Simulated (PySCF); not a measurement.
**`InChI=1S/C8H13N/c1-2-3-4-5-6-7-8-9/h1,3-4H,5-9H2/b4-3+`**

Geometry (Å), atoms numbered from 1 in this order:
```xyz
22

C     5.3227    1.1842   -0.3626
C     4.2964    0.6015   -0.1387
C     3.0998   -0.0881    0.1441
C     2.0492   -0.0986   -0.6732
C     0.7689   -0.8095   -0.3885
C    -0.4018    0.1757   -0.2977
C    -1.7274   -0.5419   -0.0654
C    -2.8993    0.4330    0.0252
N    -4.1270   -0.2950    0.3047
H     6.2174    1.6944   -0.5618
H     3.0813   -0.6269    1.0843
H     2.0908    0.4505   -1.6054
H     0.8472   -1.3698    0.5455
H     0.5670   -1.5225   -1.1940
H    -0.4584    0.7548   -1.2230
H    -0.2172    0.8754    0.5206
H    -1.9108   -1.2432   -0.8836
H    -1.6845   -1.1181    0.8600
H    -2.7349    1.1263    0.8553
H    -2.9471    1.0276   -0.9046
H    -4.3337   -0.9354   -0.4551
H    -4.9088    0.3452    0.3899
```

The calculation used PySCF, GIAO KT3/pcSseg-1 magnetisability, rotational g tensor and spin-rotation constants, non-relativistic, gas phase. Geometry: GFN2-xTB.

(1) Give the nuclear spin-rotation constants along the inertial axes (H = +C I·J) beside the isotropic shieldings.

## Answers

(1) Rotational constants 8.6599, 0.4106, 0.4028 GHz. A star marks the isotopologue with that one atom substituted, in its own axes.
```tsv
atom	isotope	Caa (kHz)	Cbb (kHz)	Ccc (kHz)	mean (kHz)	σ (ppm)
N9	14N	0.355	0.018	0.023	0.132	220.5
H10	1H	0.070	-0.037	-0.044	-0.004	29.2
H11	1H	-0.861	-0.031	0.021	-0.290	26.2
H12	1H	-0.805	-0.030	0.025	-0.270	25.4
H13	1H	-0.899	-0.034	0.004	-0.310	29.7
H14	1H	-0.836	-0.015	-0.018	-0.289	29.5
H15	1H	-0.894	-0.034	-0.001	-0.310	30.3
H16	1H	-0.859	-0.019	-0.019	-0.299	30.6
H17	1H	-0.868	-0.017	-0.021	-0.302	30.5
H18	1H	-0.903	-0.032	0.000	-0.312	30.1
H19	1H	-0.866	-0.014	-0.012	-0.297	29.0
H20	1H	-0.888	-0.025	0.006	-0.302	28.3
H21	1H	-0.977	-0.023	-0.024	-0.342	31.6
H22	1H	-0.374	-0.022	-0.047	-0.148	30.8
C1	13C*	1.254	0.110	0.112	0.492	110.2
C2	13C*	0.580	0.124	0.140	0.281	104.9
C3	13C*	2.649	0.088	0.125	0.954	80.2
C4	13C*	3.252	0.099	0.162	1.171	40.1
C5	13C*	1.448	0.074	0.080	0.534	143.2
C6	13C*	1.387	0.070	0.074	0.510	150.5
C7	13C*	1.404	0.073	0.079	0.519	145.2
C8	13C*	1.514	0.083	0.084	0.560	133.5
```
For the geometry as given, no vibrational averaging.

Run time: the PySCF run behind this (22 atoms in its input) needed 3.3 min (wall time) on one thread of Intel Xeon at 2.5 GHz, with a peak memory of 0.89 GiB. The host was shared, so the time is rough.
